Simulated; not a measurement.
The input (input.yaml):

```yaml
crystal:
  periodic: [false, false, false]
  atoms:
    - { symbol: Ga, position_ang: [0.0, 0.0, 0.0] }
    - { symbol: "N", position_ang: [0.0, 0.0, 2.28] }
    - { symbol: H, position_ang: [-0.877, -0.2713, 2.81] }
    - { symbol: H, position_ang: [0.877, 0.2713, 2.81] }
    - { symbol: Cl, position_ang: [1.9398, 0.0, -1.12] }
    - { symbol: O, position_ang: [-1.5501, 0.0, -0.895] }
    - { symbol: H, position_ang: [-2.0598, -0.8467, -0.6865] }
    - { symbol: O, position_ang: [0.4396, -1.9341, 0.659] }
    - { symbol: H, position_ang: [-0.1933, -2.5903, 0.2244] }
    - { symbol: H, position_ang: [0.2823, -1.2421, 1.8185] }
basis:
  gaussian: { orbitals: def2-SVP }
hamiltonian:
  xc: b3lyp
  dispersion: d4
relax:
  f_tol: 0.15
  max_steps: 25
  restrain:
    - { distance: [0, 7], at: 2.99, k: 30.0 }
    - { distance: [9, 1], at: 2.26, k: 30.0 }
    - { distance: [0, 1], at: 1.93, k: 30.0 }
    - { distance: [9, 7], at: 1.01, k: 30.0 }
```

Launched with:

```bash
$ dft run input.yaml --threads 4 --pin off --max-ram 5120MiB --backend cpu --events-out ev --progress --plain --runs-dir out
```

Hardware: 4 threads of Arm Neoverse V1, with other jobs on the host.

Task: Roughly how long does this run take, and how much memory?

Result: 24 s, with a peak of 0.3 GiB, for 10 ionic steps.
